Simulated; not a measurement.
Gas-phase electronic energies from the program, PBE0-D4/def2-TZVP geometries. CCSD(T)/CBS adds triple-zeta CCSD(T) − MP2 to the extrapolated MP2 energy (def2 sets, frozen cores). DFT in def2-TZVPP. For Ge outer-core shells are correlated without core-valence functions, which leaves a few kJ/mol of doubt a bond. Scalar relativity is left out up to krypton. Each species was taken in one conformer, which may not be the lowest.

Reaction (redistribution): `F[SiH2][AlH][GeH3]` + `C=NC(F)N[SiH3]` → `C=N[CH](F)[GeH3]` + `F[SiH2][AlH][NH][SiH3]`

`F[SiH2][AlH][GeH3]`:

Cartesian coordinates in Å:
```
F -1.969 -2.685 1.067
Si -1.128 -1.321 1.245
Al -0.171 -0.505 -0.876
Ge 1.198 1.564 -0.823
H -2.047 -0.315 1.852
H -0.064 -1.593 2.256
H -0.398 -1.265 -2.252
H 1.186 2.265 0.549
H 0.720 2.597 -1.864
H 2.673 1.257 -1.154
```

`C=NC(F)N[SiH3]`:

Cartesian coordinates in Å:
```
C -1.997 -1.124 1.340
N -1.666 -0.399 0.365
C -0.398 0.256 0.376
F 0.358 -0.068 1.525
N 0.316 -0.048 -0.792
Si 1.746 0.787 -1.292
H -2.969 -1.615 1.308
H -1.365 -1.285 2.216
H -0.564 1.336 0.462
H 0.116 -0.969 -1.151
H 1.924 0.524 -2.742
H 1.513 2.231 -1.030
H 2.988 0.374 -0.586
```

`C=N[CH](F)[GeH3]`:

Z-matrix (Å, degrees):
```
C
N 1 1.416
Ge 1 1.997 2 109.7
F 1 1.382 2 109.0 3 117.9
H 1 1.100 2 113.1 3 -123.6
C 2 1.261 1 119.2 3 90.9
H 3 1.532 1 108.9 2 54.2
H 3 1.538 1 107.3 2 -65.4
H 3 1.535 1 108.8 2 175.3
H 6 1.088 2 119.0 1 -177.6
H 6 1.098 2 123.7 1 2.3
```

`F[SiH2][AlH][NH][SiH3]`:

Z-matrix (Å, degrees):
```
Si
Al 1 2.470
F 1 1.614 2 110.2
H 1 1.491 2 113.1 3 -120.0
H 1 1.491 2 112.6 3 118.9
N 2 1.782 1 117.8 3 46.7
H 2 1.587 1 124.9 3 -133.7
Si 6 1.729 2 128.5 1 3.0
H 6 1.013 2 116.6 1 -177.8
H 8 1.489 6 111.6 2 124.1
H 8 1.489 6 112.6 2 -115.0
H 8 1.486 6 107.0 2 4.8
```

```tsv
level	ΔE (kJ/mol)
r2SCAN	-64.2
HF/CBS(def2)	-62.4
```

Task: What does CCSD(T)/CBS give? (Estimate.)

Result: the program gave: -71.0 kJ/mol. The listed levels differ from it by 6.8, 8.6 kJ/mol.

Largest T1 diagnostic among the species: 0.012.

The D4 term adds −6.0 kJ/mol with B3LYP and −3.2 kJ/mol with PBE0; it sums over pairs of atoms, weighted by their polarisabilities, and B3LYP, whose exchange is more repulsive, gets the larger term. In def2-TZVPP, CCSD(T) changes the Hartree–Fock value by −9.1 kJ/mol (the triples alone add −1.3 kJ/mol) and MP2 changes it by −18.1 kJ/mol.

B3LYP here is the variant with VWN-RPA as its local correlation; programs differ in this.

CCSD(T)/CBS has its own doubt, a few kJ/mol and more with outer-core shells, so smaller differences from it don't rank the levels.

Wall-clock times of runs on species here (10 to 13 atoms): PBE0-D4/def2-TZVPP single point (4 runs), 1.6 to 3.6 s each on 2 to 4 threads, plus one NVIDIA H100 GPU for one of the runs; PBE0-D4/def2-TZVP relaxation (4 runs), 17 to 89 s each on 2 to 4 threads, plus one NVIDIA H100 GPU for one of the runs; CCSD(T)/def2-TZVPP single point (4 runs), 3.7 s to 3.2 min each on 2 to 4 threads, plus one NVIDIA H100 GPU for one of the runs. They ran on various AMD EPYC, Arm Neoverse and Intel Xeon processors. The hosts and some GPUs were shared with other jobs. The program was a development build.
